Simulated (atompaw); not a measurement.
## Logarithmic derivatives: sulfur (S), PAW (atompaw)

* Element: sulfur (S)
* Generator: atompaw 4.2.0.5
* Type: PAW
* Functional: PBEsol
* Relativity: scalar-relativistic
* Frozen core: [He]
* Valence charge: 14
* Reference configuration: 2s2 2p6 3s1.5 3p4.5
* Partial waves: 2s (bound): rc 0.65 bohr; 3s (bound): rc 0.90 bohr; 2p (bound): rc 0.40 bohr; 3p (bound): rc 0.70 bohr
* Local potential: troulliermartins scheme with l = 2 at 0 Ry, radius 0.70 bohr
* Core correction: smooth core density matched at 0.90 bohr
* Augmentation charge: besselshape compensation charge, radius 0.84 bohr; PAW radius 0.90 bohr; waves and projectors: custom rrkj vanderbiltortho

The phase is arctan(r·u′/u) with u = r·R(r), unwrapped; energies in Ry, scanned from -18 to 5 Ry. A pole is an energy at which the radial function vanishes at the test radius. The pseudo phase is shifted by a multiple of π to meet the all-electron one at the reference energy, and phase errors are pseudo minus all-electron; the curves can meet again beyond the range given. Levels narrower than the energy grid can be missing from the lists of poles.

| channel | radius (bohr) | reference energy (Ry) | poles, all-electron | poles, pseudo | unbroken range about the reference energy with phases within 0.05 rad | phase error 1 Ry above the reference energy (rad) |
| --- | --- | --- | --- | --- | --- | --- |
| s | 0.90 | -1.29 | -13.77 | -13.76 | the whole range | +0.000 |
| p | 0.90 | -0.53 | -10.06 | -10.06 | the whole range | -0.000 |

Phases in the p channel:

```tsv
E (Ry)	all-electron	pseudo
-18.00	1.206	1.205
-17.52	1.190	1.190
-17.04	1.173	1.172
-16.56	1.151	1.151
-16.08	1.125	1.124
-15.60	1.092	1.091
-15.12	1.049	1.048
-14.64	0.989	0.988
-14.16	0.901	0.899
-13.68	0.759	0.758
-13.20	0.508	0.506
-12.72	0.041	0.040
-12.24	-0.596	-0.596
-11.76	-1.057	-1.057
-11.28	-1.306	-1.306
-10.80	-1.446	-1.447
-10.32	-1.535	-1.535
-9.84	-1.596	-1.597
-9.36	-1.641	-1.642
-8.88	-1.677	-1.677
-8.40	-1.706	-1.706
-7.92	-1.730	-1.731
-7.44	-1.752	-1.752
-6.96	-1.771	-1.771
-6.48	-1.789	-1.789
-6.00	-1.805	-1.806
-5.52	-1.821	-1.821
-5.04	-1.837	-1.837
-4.56	-1.852	-1.852
-4.08	-1.867	-1.867
-3.60	-1.883	-1.883
-3.12	-1.898	-1.898
-2.64	-1.914	-1.915
-2.16	-1.931	-1.931
-1.68	-1.949	-1.949
-1.20	-1.968	-1.968
-0.72	-1.987	-1.987
-0.24	-2.009	-2.009
0.24	-2.032	-2.032
0.72	-2.057	-2.057
1.20	-2.084	-2.084
1.68	-2.114	-2.115
2.16	-2.148	-2.149
2.64	-2.185	-2.187
3.12	-2.227	-2.229
3.60	-2.275	-2.278
4.08	-2.329	-2.334
4.56	-2.390	-2.398
```

Run time: the atompaw run behind this took 1.4 s on one thread (processor not recorded).
